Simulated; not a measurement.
Reactions of BH8NOSi2 (`BO[SiH](N)[SiH3]`).

Computed with an electronic-structure code on PBE0-D4/def2-TZVP structures; ΔE is electronic, products minus reactants. CCSD(T)/CBS adds triple-zeta CCSD(T) − MP2 to the extrapolated MP2 energy (def2 sets, frozen cores). This one scheme is used for every species, atoms too. Functionals use def2-TZVPP. No spin–orbit coupling; open shells (•) take unrestricted orbitals. Spin–orbit coupling would lower the free atoms: a little for B, O, Si. Each species was taken in one conformer, which may not be the lowest.

| reaction | ωB97M-V (kJ/mol) | CCSD(T)/CBS(def2) (kJ/mol) |
| --- | --- | --- |
| `BO[SiH](N)[SiH3]` + H₂O → `BO[SiH](O)[SiH3]` + NH₃ | -41 | -39 |
| `BO[SiH](N)[SiH3]` → B• + 8 H• + N• + O• + 2 Si• | 4511 | 4497 |
| `BO[SiH](N)[SiH3]` + CH₃NH₂ → `CN[SiH](N)[SiH3]` + `BO` | 42 | 42 |
| `BO[SiH](N)[SiH3]` + `[OH][Al]([SH])[Cl]` → `[SiH3][O][Al]([SH])[Cl]` + `BO[SiH2]N` | -115 | -114 |
| `BO[SiH](N)[SiH3]` + `N=C(O)[SiH3]` → `N=C([SiH3])O[SiH3]` + `BO[SiH2]N` | -91 | -90 |
| `BO[SiH](N)[SiH3]` + H₂S → `N[SiH]([SiH3])S` + `BO` | 36 | 35 |
| `BO[SiH](N)[SiH3]` + HCl → `BO[SiH]([SiH3])Cl` + NH₃ | -39 | -40 |
| `BO[SiH](N)[SiH3]` → `B[O]`• + `N[SiH][SiH3]`• | 463 | 476 |
| `BO[SiH](N)[SiH3]` + `CC1C[SiH2]1` → `[SiH3]CC1C[SiH2]1` + `BO[SiH2]N` | -2 | 0 |
| `BO[SiH](N)[SiH3]` + CH₃SH → `CS[SiH](N)[SiH3]` + `BO` | 32 | 30 |

Largest T1 diagnostic: 0.040, for `B[O]`•, so its coupled-cluster energy is less sure.

Wall times of runs on species here (2 to 15 atoms): PBE0-D4/def2-TZVPP single point (22 runs), 0.2 to 7 s each on 2 to 4 threads, plus one NVIDIA H100 GPU for 2 of the runs; PBE0-D4/def2-TZVP vibrational analysis (16 runs), 0.8 s to 6 min each on 2 to 4 threads. They ran on various AMD EPYC, Arm Neoverse and Intel Xeon processors (where recorded). Some hosts and some GPUs were shared with other jobs. The program was a development build.
